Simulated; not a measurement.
Reactions of C2H8OSn (`CC[O][SnH3]`).

Gas-phase electronic energies from the program, PBE0-D4/def2-TZVP geometries. CBS: MP2 limit from def2 TZ/QZ plus the TZ coupled-cluster correction, frozen cores. This one scheme is used for every species, atoms too. DFT in def2-TZVPP. No spin–orbit coupling; open shells (•) take unrestricted orbitals. Spin–orbit coupling would lower the free atoms: a little for C, O; strongly for Sn. Elements past krypton have def2 core potentials. Bonds to As, Sn are less sure, by a few kJ/mol each and by 10 to 20 or more in all where they break to atoms, as the def2 sets lack core-valence functions. Scalar relativity is left out up to krypton. Each species was taken in one conformer, which may not be the lowest.

| reaction | CCSD(T)/CBS(def2) (kJ/mol) |
| --- | --- |
| `CC[O][SnH3]` + H–F → `FC[O][SnH3]` + CH₄ | 3 |
| `CC[O][SnH3]` → `C[O][SnH3]` + `[CH2]` (triplet) | 451 |
| `CC[O][SnH3]` + `[SiH3][AsH2]` → `C[AsH][SiH3]` + `C[O][SnH3]` | ? |
| `CC[O][SnH3]` + `C=O` → `O=[CH][SnH3]` + `CCO` | 47 |
| `CC[O][SnH3]` + `C[NH][Al]([Cl])[Cl]` → `CC[N](C)[Al]([Cl])[Cl]` + `[OH][SnH3]` | ? |
| `CC[O][SnH3]` → `[OH][SnH3]` + `C=C` | 64 |
| `CC[O][SnH3]` + `OCS` → `SC[O][SnH3]` + `CCO` | -21 |
| `CC[O][SnH3]` + `O=C(O)O` → `COC(=O)O` + `C[O][SnH3]` | ? |
| `CC[O][SnH3]` → `CC[O]`• + `[SnH3]`• | 362 |
| `CC[O][SnH3]` → 2 C• + 8 H• + O• + Sn• | 4039 |

(1) Fill in the missing values. (Best estimate.)

Largest T1 diagnostic: 0.018, for `CC[O]`•.

## Answers

(1) The calculation gave: `CC[O][SnH3]` + `[SiH3][AsH2]` → `C[AsH][SiH3]` + `C[O][SnH3]`: +6.5 kJ/mol; `CC[O][SnH3]` + `C[NH][Al]([Cl])[Cl]` → `CC[N](C)[Al]([Cl])[Cl]` + `[OH][SnH3]`: -20.2 kJ/mol; `CC[O][SnH3]` + `O=C(O)O` → `COC(=O)O` + `C[O][SnH3]`: +58.1 kJ/mol.

Wall-clock times of runs on species here (2 to 15 atoms): PBE0-D4/def2-TZVPP single point (21 runs), 0.15 to 12 s each on 2 to 4 threads, plus one NVIDIA H100 GPU for one of the runs; PBE0-D4/def2-TZVP vibrational analysis (19 runs), 1.2 s to 2.9 min each on 2 to 4 threads. They ran on various AMD EPYC, Arm Neoverse and Intel Xeon processors (where recorded). Some hosts and some GPUs were shared with other jobs. The program was a development build.
